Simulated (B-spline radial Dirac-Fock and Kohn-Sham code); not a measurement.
**Characteristic X-ray lines: Mt¹⁷⁺**

System: Mt¹⁷⁺, configuration [Rn] 5f6 (tabulated as the ground configuration, which this calculation does not bear out).

Input file task.json (cfg lists n, l and occupation; rrms is the nuclear radius in fm):

```json
{"items": [{
  "Z": 109,
  "q": 17,
  "cfg": [[1, 0, 2], [2, 0, 2], [2, 1, 6], [3, 0, 2], [3, 1, 6], [3, 2, 10], [4, 0, 2], [4, 1, 6], [4, 2, 10], [4, 3, 14], [5, 0, 2], [5, 1, 6], [5, 2, 10], [5, 3, 6], [6, 0, 2], [6, 1, 6]],
  "A": 277,
  "rrms": 6.0196,
  "do": ["binding"]
}]}
```

Command: `python xray_run.py task.json out`

These are calculated numbers from a radial B-spline solver; the model is Dirac-Fock (average of configuration) total-energy differences with a finite nucleus, the Breit interaction including its frequency dependence, and self-energy and vacuum-polarisation corrections. A line energy is the difference of two single-hole energies; the list is a selection of electric-dipole transitions between resolved j subshells. Electron correlation is not included.

| line | energy (eV) | wavelength (Å) |
| --- | --- | --- |
| K-P3 | 177357.9 | 0.069906 |
| K-P2 | 177303.3 | 0.069928 |
| K-O3 | 176914.3 | 0.070082 |
| K-O2 | 176733.2 | 0.070153 |
| K-N3 | 175443.2 | 0.070669 |
| K-N2 | 174811.3 | 0.070925 |
| K-M3 | 170423.8 | 0.072751 |
| K-M2 | 168204.1 | 0.073711 |
| K-L3 | 151764.7 | 0.081695 |
| K-L2 | 142591.3 | 0.086951 |
| L1-P3 | 35833.9 | 0.34600 |
| L1-P2 | 35779.3 | 0.34652 |
